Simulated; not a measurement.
Results of a calculation; reference values are marked as such.
Code: a radial shooting solver on a logarithmic mesh with Libxc functionals. Model: Dirac Kohn-Sham, PBE, spin-unpolarised, spherical densities, point nucleus; open shells fill j = l - 1/2 first. Each species is in its NIST ground configuration. Rank F, I, Br, At, Cl by radius at which the density is 0.001 e/bohr^3 (bohr), largest first.

Answer. At 4.65, I 4.52, Br 4.16, Cl 3.91, F 3.13.

Timing: 10 timed runs behind this took 0.04 to 0.16 s of wall time each (median 0.09 s), on one thread (processor not recorded).
